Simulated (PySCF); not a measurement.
Isomers of C4H12BN, from PySCF 2.14.0, PBE0-D3(BJ)/def2-SVP geometry optimisation, gas phase. One conformer each, no zero-point energy, no frequencies.

Task: Which is lowest in electronic energy at this level?
A. `[CH2:1]=[C:2]([CH3:3])[B@@H-:4]([CH3:5])[NH3+:6]` with C1–C2–B4–C5 -112°: A = 4215, B = 2684, C = 1875 MHz, dipole 4.56 D
B. `CB(C)N(C)C`: A = 4184, B = 3021, C = 1835 MHz, dipole 1.31 D
C. `[BH3-:1][N@H+:2]([CH3:3])[CH2:4][CH:5]=[CH2:6]` with B1–N2–C4–C5 -170°, N2–C4–C5–C6 110°: A = 6664, B = 1981, C = 1689 MHz, dipole 5.54 D
D. `[BH3-:1][NH2+:2][CH2:3][CH2:4][CH:5]=[CH2:6]` with B1–N2–C3–C4 74°, N2–C3–C4–C5 62°, C3–C4–C5–C6 -103°: A = 5081, B = 2287, C = 1883 MHz, dipole 5.46 D

Result: B. That is `CB(C)N(C)C`, 27.7 kcal/mol below the next.

| SMILES | mapped SMILES | E (Eh) | relative (kcal/mol) | relative (kJ/mol) | dipole (D) |
| --- | --- | --- | --- | --- | --- |
| CB(C)N(C)C | [CH3:1][B:2]([CH3:3])[N:4]([CH3:5])[CH3:6] | -238.84232 | 0.0 | 0.0 | 1.31 |
| C=C(C)[B@@H-](C)[NH3+] | [CH2:1]=[C:2]([CH3:3])[B@@H-:4]([CH3:5])[NH3+:6] | -238.79821 | 27.7 | 115.8 | 4.56 |
| [BH3-][NH2+]CCC=C | [BH3-:1][NH2+:2][CH2:3][CH2:4][CH:5]=[CH2:6] | -238.76749 | 47.0 | 196.5 | 5.46 |
| [BH3-][N@H+](C)CC=C | [BH3-:1][N@H+:2]([CH3:3])[CH2:4][CH:5]=[CH2:6] | -238.75605 | 54.1 | 226.5 | 5.54 |

As drawn, the highest has an N–H bond, which the lowest lacks.

Time and hardware: 4 timed runs behind this (PBE0-D3(BJ)/def2-SVP geometry optimisation; inputs of 18 atoms) took 22 to 88 s of wall time each, on one thread of Arm Neoverse V1 (where recorded). Some hosts were shared with other jobs.
